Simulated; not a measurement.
Values are calculated unless marked as measured or tabulated.
The bohrium ion Bh13+, 94 electrons, occupied as [Xe] 4f14 5d9 5f13 6s2 6p2 (not the ground configuration). Level of theory: scalar-relativistic Kohn-Sham, PBE, spin-polarised, spherical densities, finite nucleus; open shells are filled with parallel spins first (spin-orbit coupling, left out, can overturn this in heavy ions); Fermi nuclear charge, rms radius 5.97 fm (estimated from 0.836 A^(1/3) + 0.57 fm) (a radial shooting solver on a logarithmic mesh with Libxc functionals).

Normalised radial functions P(r) = r R(r), r in bohr:

| r | 5d up | 5f down |
|---|---|---|
| 0.0006217 | 0.0000 | 0.0000 |
| 0.0008291 | 0.0000 | 0.0000 |
| 0.001097 | 0.0001 | 0.0000 |
| 0.001463 | 0.0002 | 0.0000 |
| 0.001936 | 0.0004 | 0.0000 |
| 0.002582 | 0.0008 | 0.0000 |
| 0.003417 | 0.0016 | 0.0000 |
| 0.004557 | 0.0033 | 0.0000 |
| 0.006029 | 0.0067 | 0.0001 |
| 0.008042 | 0.0138 | 0.0002 |
| 0.01064 | 0.0273 | 0.0006 |
| 0.01419 | 0.0538 | 0.0015 |
| 0.01878 | 0.1005 | 0.0040 |
| 0.02484 | 0.1788 | 0.0101 |
| 0.03314 | 0.3010 | 0.0253 |
| 0.04384 | 0.4527 | 0.0583 |
| 0.05848 | 0.5938 | 0.1274 |
| 0.07737 | 0.6115 | 0.2477 |
| 0.1032 | 0.3697 | 0.4320 |
| 0.1365 | -0.1491 | 0.6288 |
| 0.1821 | -0.7209 | 0.7266 |
| 0.241 | -0.8239 | 0.5548 |
| 0.3214 | -0.1548 | 0.0234 |
| 0.4252 | 0.8725 | -0.6748 |
| 0.5672 | 1.4709 | -1.1986 |
| 0.7504 | 1.2473 | -1.2453 |
| 0.9929 | 0.6515 | -0.9044 |
| 1.324 | 0.1983 | -0.4488 |
| 1.752 | 0.0337 | -0.1470 |
| 2.337 | 0.0024 | -0.0255 |
| 3.092 | 0.0001 | -0.0021 |

5d up: eigenvalue -431.18 eV, 2 radial nodes at r = 0.127, 0.336 bohr, <r> = 0.639 bohr, 90 % of the charge inside 0.919 bohr. 5f down: eigenvalue -253.55 eV, 1 radial node at r = 0.325 bohr, <r> = 0.761 bohr, 90 % of the charge inside 1.13 bohr.

The run behind this needed 0.43 s on one thread (processor not recorded).
